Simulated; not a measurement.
Q: These are the eigenvalues of the occupied orbitals of an atom or ion with whole-number occupations (eV). Method: scalar-relativistic Kohn-Sham, PBE, spin-unpolarised, spherical densities, finite nucleus; Fermi nuclear charge, rms radius of each element as measured or else 0.836 A^(1/3) + 0.57 fm; computed with a radial shooting solver on a logarithmic mesh with Libxc functionals.

orbital  eigenvalue
1s        -161632.0
2s        -31902.11
2p        -25005.79
3s        -8387.220
3p        -6526.859
3d        -5236.270
4s        -2301.732
4p        -1697.756
4d        -1205.838
4f        -724.8238
5s        -553.5228
5p        -356.8531
5d        -184.0577
6s         -86.1722
6p         -38.7749
5f         -26.1087
7s          -6.7151
6d          -3.7033

Which element is it, and in what charge state? The configuration may be excited.

A: Z = 105, dubnium, charge 0: Db in [Hg] 5f14 6p5 6d4 7s2. The list shows which subshells hold electrons but not how many an open one holds; the 1s level, -5939.9 hartree, gives Z - s = 109.0 by -(Z - s)^2/2, which with screening and relativity narrows Z to a few neighbours, and the depths of the outer levels then fix element, charge and occupations together.

Timing: the calculation behind this took 0.28 s on one thread (processor not recorded).
